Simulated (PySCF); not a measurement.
Isomers of C5H11ClOSi, mass 150.027 u with the commonest isotopes. Computed with PBE0/pcSseg-1 in PySCF (dipole) on a GFN2-xTB geometry, gas phase. One conformer each, none proved a minimum here; rigid rotors.

**Question.** Order these by rotational constant B, largest first.
A. `[CH2:1]=[CH:2][SiH2:3][C@:4]([CH3:5])([Cl:6])[CH2:7][OH:8]` with C1–C2–Si3–C4 -118°, C2–Si3–C4–C5 56°, Si3–C4–C7–O8 176°, C4–C7–O8–H -54°
B. `[Cl:1][CH2:2][CH2:3][O:4][SiH:5]1[CH2:6][CH2:7][CH2:8]1` with Cl1–C2–C3–O4 69°, C2–C3–O4–Si5 -63°, C3–O4–Si5–C6 -176°, O4–Si5–C6–C7 -132°, Si5–C6–C7–C8 16°, C6–C7–C8–Si5 -16°, O4–Si5–C8–C7 118°
C. `[CH3:1][O:2][Si@@H:3]([Cl:4])[CH2:5][CH:6]1[CH2:7][CH2:8]1` with C1–O2–Si3–Cl4 53°, O2–Si3–C5–C6 61°, Si3–C5–C6–C7 152°
D. `[CH3:1][Si:2]([CH3:3])([CH3:4])[CH2:5][C:6](=[O:7])[Cl:8]` with Si2–C5–C6–O7 -83°
E. `[CH2:1]=[CH:2][Si@@H:3]([Cl:4])[C@H:5]([CH3:6])[O:7][CH3:8]` with C1–C2–Si3–Cl4 -1°, C2–Si3–C5–C6 69°, Si3–C5–O7–C8 -162°

**Answer.** E (954.9 MHz), B (920.4 MHz), D (881.5 MHz), A (847.2 MHz), C (763.8 MHz).

**Question.** Order these by rotational constant A, smallest first.
A. `[Cl:1][CH2:2][CH2:3][O:4][SiH:5]1[CH2:6][CH2:7][CH2:8]1` with Cl1–C2–C3–O4 69°, C2–C3–O4–Si5 -63°, C3–O4–Si5–C6 -176°, O4–Si5–C6–C7 -132°, Si5–C6–C7–C8 16°, C6–C7–C8–Si5 -16°, O4–Si5–C8–C7 118°
B. `[CH3:1][O:2][Si@@H:3]([Cl:4])[CH2:5][CH:6]1[CH2:7][CH2:8]1` with C1–O2–Si3–Cl4 53°, O2–Si3–C5–C6 61°, Si3–C5–C6–C7 152°
C. `[CH2:1]=[CH:2][Si@@H:3]([Cl:4])[C@H:5]([CH3:6])[O:7][CH3:8]` with C1–C2–Si3–Cl4 -1°, C2–Si3–C5–C6 69°, Si3–C5–O7–C8 -162°
D. `[CH3:1][O:2][C@@H:3]1[C@@H:4]([SiH3:5])[C@@H:6]1[CH2:7][Cl:8]` with C1–O2–C3–C4 -83°, C4–C6–C7–Cl8 77°
E. `[CH2:1]=[CH:2][SiH2:3][C@:4]([CH3:5])([Cl:6])[CH2:7][OH:8]` with C1–C2–Si3–C4 -118°, C2–Si3–C4–C5 56°, Si3–C4–C7–O8 176°, C4–C7–O8–H -54°
F. `[CH3:1][Si:2]([CH3:3])([CH3:4])[CH2:5][C:6](=[O:7])[Cl:8]` with Si2–C5–C6–O7 -83°

**Answer.** D (1468 MHz), C (1682 MHz), F (2060 MHz), B (2289 MHz), E (2395 MHz), A (2615 MHz).

**Question.** Order these by radius of gyration √(Σ m r²/M), largest first.
A. `[CH3:1][O:2][Si@@H:3]([Cl:4])[CH2:5][CH:6]1[CH2:7][CH2:8]1` with C1–O2–Si3–Cl4 53°, O2–Si3–C5–C6 61°, Si3–C5–C6–C7 152°
B. `[CH3:1][Si:2]([CH3:3])([CH3:4])[CH2:5][C:6](=[O:7])[Cl:8]` with Si2–C5–C6–O7 -83°
C. `[CH2:1]=[CH:2][Si@@H:3]([Cl:4])[C@H:5]([CH3:6])[O:7][CH3:8]` with C1–C2–Si3–Cl4 -1°, C2–Si3–C5–C6 69°, Si3–C5–O7–C8 -162°

**Answer.** A (2.376 Å), B (2.207 Å), C (2.182 Å).

```csv
SMILES,point group,Ia (u·Å²),Ib (u·Å²),Ic (u·Å²),κ,μa (D),μb (D),μc (D)
C=C[Si@@H](Cl)[C@H](C)OC,C1,300.49,529.27,599.06,-0.73,1.90,1.00,0.51
CO[Si@@H](Cl)CC1CC1,C1,220.82,661.65,810.99,-0.83,0.51,1.30,0.34
C=C[SiH2][C@](C)(Cl)CO,C1,211.06,596.55,648.21,-0.92,1.90,0.65,0.21
ClCCO[SiH]1CCC1,C1,193.25,549.09,674.17,-0.82,1.84,1.09,0.74
CO[C@@H]1[C@@H]([SiH3])[C@@H]1CCl,C1,344.27,540.99,816.23,-0.26,2.72,0.50,0.32
C[Si](C)(C)CC(=O)Cl,C1,245.30,573.29,643.58,-0.85,3.44,1.10,1.06
```

Time and hardware: 6 timed runs behind this (PBE0/pcSseg-1 NMR shielding; inputs of 19 atoms) took 31 s to 2 min of wall time each (median 45 s), on one thread of various Arm Neoverse and Intel Xeon processors (where recorded). Some hosts were shared with other jobs, which can slow a run.
